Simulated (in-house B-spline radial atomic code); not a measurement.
**Ionising Mc with different functionals**

Computed with a radial B-spline atomic code at the basis-set limit: scalar-relativistic (spin-free X2C) Hamiltonian, Fermi nucleus of rms radius 6.10357 fm, spin-polarised at highest spin, spherical fractional occupations for the functionals, and exact exchange of hybrids averaged over the configuration. The ionisation energy is the difference of two self-consistent energies, [Rn] 5f14 6d10 7s2 7p3 → [Rn] 5f14 6d10 7s2 7p2, without Breit or QED terms; ε is the level of the shell that loses the electron (its least bound occupied spin orbital). There is no spin-orbit coupling in this Hamiltonian.

```csv
method,rung,ΔSCF (eV),-ε(7p) (eV)
PBE0,global hybrid,?,?
B3LYP,global hybrid,8.02,5.50
TPSSh,global hybrid,8.05,5.23
BHandHLYP,global hybrid,7.93,6.47
r2SCAN0,global hybrid,8.39,6.08
B97-1,global hybrid,7.84,5.41
HSE06,range-separated hybrid,8.10,5.40
wB97X,range-separated hybrid,7.67,7.50
CAM-B3LYP,range-separated hybrid,?,?
LC-wPBE,range-separated hybrid,8.12,8.14
```

Question: What does PBE0 give?

Answer: ΔSCF 8.11 eV, and -ε(7p) = 5.80 eV.

Question: What does CAM-B3LYP give?

Answer: ΔSCF 7.99 eV, and -ε(7p) = 6.82 eV.

Question: Among the functionals, which spreads more, the ΔSCF values or the orbital energies?

Answer: The orbital energies: ΔSCF values span about 0.72 eV and the orbital energies 2.91 eV; here energy differences depend much less on the functional than eigenvalues do.

Cost: 10 timed runs behind this needed 0.97 to 11 s of wall time each (median 1.4 s), on one thread (processor not recorded).
